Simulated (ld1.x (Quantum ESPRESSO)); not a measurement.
**Scattering properties, TM potential for manganese**

ld1.x (Quantum ESPRESSO) 7.5 input, shortened:

```
&input
   title='Mn', zed=25., rel=1, dft='PBE', iswitch=3,
   config='[Ar] 3d5 4s2 4p0'
 /
 &inputp
   pseudotype=2, tm=.true., lloc=0,
   nlcc=.true., new_core_ps=.true., rcore=1.45
 /
3
4P  2  1   0.00   0.00  3.35  3.35  0.0
3D  3  2   5.00   0.00  2.00  2.00  0.0
4S  1  0   2.00   0.00  2.15  2.15  0.0
 &test
   configts(1)='3d5 4s2 4p0'
 /
```

The phase is arctan(r·u′/u) with u = r·R(r), unwrapped; energies in Ry, scanned from -2 to 5 Ry. A pole is an energy at which the radial function vanishes at the test radius. The pseudo phase is shifted by a multiple of π to meet the all-electron one at the reference energy, and phase errors are pseudo minus all-electron; the curves can meet again beyond the range given. Levels narrower than the energy grid can be missing from the lists of poles.

```csv
channel,radius (bohr),reference energy (Ry),"poles, all-electron","poles, pseudo",unbroken range about the reference energy with phases within 0.05 rad,phase error 1 Ry above the reference energy (rad)
s,3.67,-0.38,"0.11, 3.75","0.11, 3.33",below 1.2,-0.006
p,3.67,-0.10,"0.72, 4.45","0.72, 4.48",below 1.9,-0.003
d,3.67,-0.50,"-0.47, 1.86","-0.47, 2.17",below 0.3,+0.144
```

Phases in the s channel:

| E (Ry) | all-electron | pseudo |
| --- | --- | --- |
| -2.00 | 1.347 | 1.347 |
| -1.52 | 1.294 | 1.294 |
| -1.04 | 1.167 | 1.167 |
| -0.56 | 0.277 | 0.276 |
| -0.08 | -1.458 | -1.459 |
| 0.40 | -1.673 | -1.677 |
| 0.88 | -1.825 | -1.837 |
| 1.36 | -2.171 | -2.271 |
| 1.84 | -3.778 | -4.041 |
| 2.32 | -4.438 | -4.508 |
| 2.80 | -4.592 | -4.636 |
| 3.28 | -4.665 | -4.706 |
| 3.76 | -4.713 | -4.765 |
| 4.24 | -4.754 | -4.839 |
| 4.72 | -4.797 | -5.014 |

The run behind this needed 1 s on one thread (processor not recorded).
